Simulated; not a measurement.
The numbers below are computed, except where a source is named.
The uranium ion U+, 91 electrons, occupied as [Rn] 5f3 7s2. Level of theory: Dirac Kohn-Sham, PBE, spin-unpolarised, spherical densities, finite nucleus; open shells fill j = l - 1/2 first; Fermi nuclear charge, rms radius 5.8571 fm (a radial shooting solver on a logarithmic mesh with Libxc functionals).

Unscreened Slater integrals over Kohn-Sham orbitals (cm^-1). Large and small components are both included. Empty in this configuration: 5f7/2.

integral,value
"F0(7s1/2,7s1/2)",53358
"F0(7s1/2,5f5/2)",66520
"G3(7s1/2,5f5/2)",5093.3
"F0(7s1/2,6p3/2)",64558
"G1(7s1/2,6p3/2)",7771.0
"F0(7s1/2,6p1/2)",65650
"G1(7s1/2,6p1/2)",4709.0
"F0(7s1/2,5f7/2)",66298
"G3(7s1/2,5f7/2)",5438.4
"F0(5f5/2,5f5/2)",139120
"F2(5f5/2,5f5/2)",67784
"F4(5f5/2,5f5/2)",43695
"F0(5f5/2,6p3/2)",116100
"F2(5f5/2,6p3/2)",52709
"G2(5f5/2,6p3/2)",37158
"G4(5f5/2,6p3/2)",27001
"F0(5f5/2,6p1/2)",126680
"G2(5f5/2,6p1/2)",47403
"F0(5f5/2,5f7/2)",137090
"F2(5f5/2,5f7/2)",66662
"F4(5f5/2,5f7/2)",42928
"G2(5f5/2,5f7/2)",66594
"G4(5f5/2,5f7/2)",42894
"G6(5f5/2,5f7/2)",31267
"F0(6p3/2,6p3/2)",105210
"F2(6p3/2,6p3/2)",57509
"F0(6p3/2,6p1/2)",111630
"G2(6p3/2,6p1/2)",57647
"F0(6p3/2,5f7/2)",115010
"F2(6p3/2,5f7/2)",52819
"G2(6p3/2,5f7/2)",38126
"G4(6p3/2,5f7/2)",27558
"F0(6p1/2,6p1/2)",119960
"F0(6p1/2,5f7/2)",125260
"G4(6p1/2,5f7/2)",34122
"F0(5f7/2,5f7/2)",135150
"F2(5f7/2,5f7/2)",65628
"F4(5f7/2,5f7/2)",42230
"F6(5f7/2,5f7/2)",30770

Timing: the run behind this took 0.16 s (wall time) on one thread (processor not recorded).
